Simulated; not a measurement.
Values are calculated unless marked as measured or tabulated.
Cf54+, 44 electrons, occupied as [Kr] 4d8 (the NIST ground configuration).

Level of theory: scalar-relativistic Kohn-Sham, exchange-only r2SCAN, spin-unpolarised, spherical densities, finite nucleus; meta-GGA in the generalised Kohn-Sham scheme; Fermi nuclear charge, rms radius 5.84 fm (estimated from 0.836 A^(1/3) + 0.57 fm) (a radial shooting solver on a logarithmic mesh with Libxc functionals).

Energy parts (eV):
total: -837636.49
kinetic: 1024340.71
electron-nucleus: -2018687.63
Hartree: 167858.80
exchange: -11148.37

Orbitals (lengths in bohr, moments of r in powers of bohr; r(90%) holds 90 % of the orbital's charge):
orbital  occ.  eigenvalue (eV)  r(90%)      <r^2>
1s          2        -138445.7  0.0231  0.0002180
2s          2        -28844.40  0.0815   0.003225
2p          6        -23926.76  0.0809   0.002990
3s          2        -9471.774   0.196    0.02033
3p          6        -8112.702   0.207    0.02222
3d         10        -7065.829   0.194    0.01850
4s          2        -4248.828   0.385    0.08285
4p          6        -3761.663   0.411    0.09376
4d          8        -3344.048   0.418    0.09446
4f          0        -2978.870   0.390    0.07853
5s          0        -2366.575   0.654     0.2480
5p          0        -2151.272   0.698     0.2812
5d          0        -1959.304   0.724     0.2987

The highest occupied level is 4d at -3344.0 eV. Summed over all electrons, <r^2> = 1.868 bohr^2, which gives a Langevin (diamagnetic) susceptibility term of -1.48 x 10^-6 cm^3/mol. The electron density at the nucleus is 1.148e+07 e/bohr^3 (large components only). The density falls to 0.001 e/bohr^3 at r = 0.82 bohr.

The run behind this needed 0.12 s on one thread (processor not recorded).
